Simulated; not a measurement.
Basis sets compared for Nb(OEt)4 (C₈H₂₀NbO₄). Total charge 0; doublet. Geometry r2SCAN-D4/def2-SVP. The program on 2 threads of AMD EPYC 7R13 on a shared host and a share (18 GiB) of an NVIDIA H100 80GB HBM3; times are rough, and most runs start from earlier orbitals.

```xyz
33

Nb    0.4290    0.1008    0.2955
O    -0.2982    1.2360   -1.0569
C    -0.8761    1.2375   -2.3336
C     0.1331    0.8835   -3.4132
H    -1.7289    0.5284   -2.3593
H    -1.2918    2.2460   -2.5211
H    -0.3340    0.9129   -4.4105
H     0.9755    1.5928   -3.4012
H     0.5376   -0.1291   -3.2511
O     1.5086   -1.4640    0.4917
C     1.5597   -2.7876    0.0336
C     1.5810   -2.8750   -1.4838
H     2.4676   -3.2622    0.4518
H     0.6874   -3.3451    0.4311
H     1.6562   -3.9234   -1.8143
H     0.6579   -2.4490   -1.9117
H     2.4394   -2.3189   -1.8934
O    -1.2088   -0.8205    0.6255
C    -2.4695   -0.7667    1.2357
C    -3.4401    0.0883    0.4383
H    -2.8565   -1.7995    1.3284
H    -2.3692   -0.3703    2.2663
H    -4.4243    0.1254    0.9324
H    -3.0595    1.1176    0.3385
H    -3.5766   -0.3242   -0.5741
O     1.6430    1.3535    1.0462
C     1.8982    2.3153    2.0318
C     1.4315    1.8671    3.4063
H     2.9875    2.5078    2.0457
H     1.4077    3.2686    1.7515
H     1.6630    2.6308    4.1658
H     0.3424    1.6963    3.4124
H     1.9274    0.9271    3.6956
```

In the def2 sets Nb takes a core potential; there is no spin–orbit coupling. Single mean-field runs in def2-TZVP are fitted with def2-universal-jkfit. No other spin state of charge 0 was run.

Binding counts from free atoms (Nb sextet, O triplet, C triplet, H doublet) in the same basis, without a counterpoise term.

```tsv
level	functions	energy (Eh)	HOMO (eV)	LUMO (eV)	binding per atom (eV)	wall time
PBE-D4/def2-SVP	299	-673.7648	-3.27	-1.98	4.37	4.5 s
PBE0-D4/def2-SVP	299	-673.7761	-4.74	-1.07	4.27	4.2 s
```

(1) Estimate the rows for PBE-D4/def2-TZVP (with forces), PBE0-D4/def2-TZVP.

## Answers

(1) 
```
                         level  functions  energy (Eh)  HOMO (eV)  LUMO (eV)  binding per atom (eV)  wall time
PBE-D4/def2-TZVP (with forces)        532    -674.4703      -3.37      -2.08                   4.31      8.5 s
             PBE0-D4/def2-TZVP        532    -674.4719      -4.79      -1.14                   4.22        7 s
```
